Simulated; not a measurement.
Correlation energies from several functionals, in hartree. Species: S15+ 1s1; No [Rn] 5f14 7s2; Rb [Kr] 5s1. Calculated with a radial shooting solver on a logarithmic mesh with Libxc functionals: non-relativistic Kohn-Sham, r2SCAN, spin-polarised, spherical densities, point nucleus; meta-GGA in the generalised Kohn-Sham scheme. Every spin shell is full or empty, so the densities are truly spherical. Functionals are evaluated on that one density, not self-consistently.

functional,S15+,No,Rb
PW92,-0.056450,-10.973,-3.3448
VWN5,-0.056367,-11.016,-3.3598
PZ,-0.057045,-10.987,-3.3428
Wigner,0,-5.5273,-1.9271
LYP,0,-5.6498,-1.7821
PW91,-0.0099213,-7.0750,-1.9521
AM05,-0.049226,-10.394,-3.0925
OP (B88),0,-5.5650,-1.7201
TPSS,0,-6.6150,-1.8021
revTPSS,0,-6.6640,-1.8292
SCAN,0,-6.6863,-1.7966
r2SCAN,0,-6.6915,-1.8112
B95,0,-8.2702,-2.1634
Tao-Mo,0,-6.4984,-1.7205

Run times: 3 timed runs behind this took 0.04 to 0.32 s of wall time each, on one thread (processor not recorded).
